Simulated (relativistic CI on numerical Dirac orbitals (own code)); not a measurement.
Method of calculation: Dirac-Coulomb-Breit CI, separate exchange-only KLI orbitals for each configuration, a model potential for QED, unscaled Slater integrals (own radial code, finite nucleus).

The strongest absorption lines from the ground level of an ion, among the configurations computed and to levels below about 363 eV (vacuum wavelength in Å, gf): 52.745 (1.2), 53.059 (1.1), 75.597 (3.6), 75.840 (6.1), 75.916 (8.2), 96.126 (0.74), 101.16 (2.2), 107.25 (4.7).

Task: Which ion is it?
A. Ra XXIII
B. Th XXV
C. Rn XXI
D. Th XXIII

Result: B. Th XXV has 66 electrons and the ground level 4f14 5s2 5p4 3P_2; the strongest line goes to 4f14 5s2 5p3 5d 3D°_3. The pattern of lines fixes the number of electrons, and along that sequence the line energies rise steadily with the charge (about as its square where n changes within one kind of shell, about linearly where n is kept but much faster in heavy ions where fine structure, which grows about as Z⁴, sets the gap, and irregularly where shells cross), which fixes Z. Configurations outside the model, such as inner-shell arrays, can give stronger lines. At this charge energies of transitions that change n are usually good to better than 1 %, and those within a shell (Δn = 0) to a few per cent.

LS names give the leading component of a level, which can be under half, so a name can repeat, a term be missing and a line seem to break the LS rules.

Time and hardware: the calculation behind this took 1.6 s of wall time on one thread of Arm Neoverse N1. The host was shared with other jobs, which can slow a run.
